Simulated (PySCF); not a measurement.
## AtC and its ions

M06; At cc-pVDZ-PP with ECP60, C cc-pVDZ; scalar-relativistic core potentials (PySCF 2.14). Neutral (UKS): doublet (π ↑), Re = 2.159 Å, ωe = 575 cm⁻¹, De = 2.66 eV, HOMO -5.82 eV, LUMO -3.37 eV.

AtC⁺ (UKS): singlet (closed shell), Re = 2.017 Å, ωe = 761 cm⁻¹. The energies at the minima are -300.38380 hartree for AtC and -300.08561 for AtC⁺.

Q: Work out the adiabatic ionisation energy, without and with harmonic zero-point energies (1 hartree = 27.2114 eV, 1 eV = 8065.5 cm⁻¹), and the change of the bond length.

A: At M06: 0.29819 hartree = 8.114 eV between the minima; the zero-point term (761.0 − 575.0)/2 cm⁻¹ = +0.012 eV makes it 8.126 eV. Re changes by -14.2 pm against the neutral. The electron leaves a π orbital, and the shorter bond of the ion fits an antibonding orbital, or a change in how ionic the bond is.

Spin–orbit coupling is left out, which matters for elements this heavy, above all for dissociation energies. States were picked by a PBE0 search and need not be the measured ground states.
